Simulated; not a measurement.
Stretching the Si2–O1 bond in H4OSi (SMILES O[SiH3]) (multiplicity 1 held, fragments rigid). Energies count from the point at 1.653 Å.
Geometry at that point (charge 0, multiplicity 1):
```xyz
6

O      1.039    -0.335    -0.256
Si    -0.509     0.130     0.092
H      1.762     0.091     0.209
H     -0.843    -0.107     1.519
H     -1.379    -0.692    -0.771
H     -0.726     1.569    -0.196
```

R- and RO- levels are restricted; in cc, def2 and unpolarised 6-31G sets they are followed outwards from rest. Active spaces are followed from a long bond inwards. Levels need not reach the same state.

Cores are frozen in the correlated methods.

Programs: an electronic-structure code. Values without a source in brackets are computed.

R-PBE/cc-pV(T+d)Z gives 603.6 kJ/mol for the energy at R = 5.289 Å.

**Question.** Where do these levels fall relative to PBE: R-r2SCAN/cc-pV(T+d)Z, R-B3LYP/cc-pV(T+d)Z, R-wB97X-V/cc-pV(T+d)Z, R-MP2/cc-pV(T+d)Z, R-CCSD(T)/cc-pV(T+d)Z, SC-NEVPT2 on CASSCF(4,3)/cc-pV(T+d)Z, FIC-MRCISD+Q on CASSCF(4,3)/cc-pV(T+d)Z.

**Answer.** R-r2SCAN/cc-pV(T+d)Z 51.7; R-B3LYP/cc-pV(T+d)Z 68.5; R-wB97X-V/cc-pV(T+d)Z 216.7; R-MP2/cc-pV(T+d)Z -54.0; R-CCSD(T)/cc-pV(T+d)Z -267.5; SC-NEVPT2 on CASSCF(4,3)/cc-pV(T+d)Z -72.9; FIC-MRCISD+Q on CASSCF(4,3)/cc-pV(T+d)Z -86.2 kJ/mol. 3 of 7 lie above PBE; the widest gap is to R-CCSD(T)/cc-pV(T+d)Z. That value, far below both multireference levels, is a failure of restricted coupled cluster at a nearly broken bond and not the bond's true energy.

Doubts at one or more of the structures used: a restricted determinant that unrestricted orbitals would lower (R-PBE/cc-pV(T+d)Z, R-r2SCAN/cc-pV(T+d)Z, R-B3LYP/cc-pV(T+d)Z, R-wB97X-V/cc-pV(T+d)Z, R-MP2/cc-pV(T+d)Z, R-CCSD(T)/cc-pV(T+d)Z); other coupled-cluster roots lie near (R-CCSD(T)/cc-pV(T+d)Z); T1 above 0.05 (R-CCSD(T)/cc-pV(T+d)Z); active orbitals that take no part (SC-NEVPT2 on CASSCF(4,3)/cc-pV(T+d)Z, FIC-MRCISD+Q on CASSCF(4,3)/cc-pV(T+d)Z).
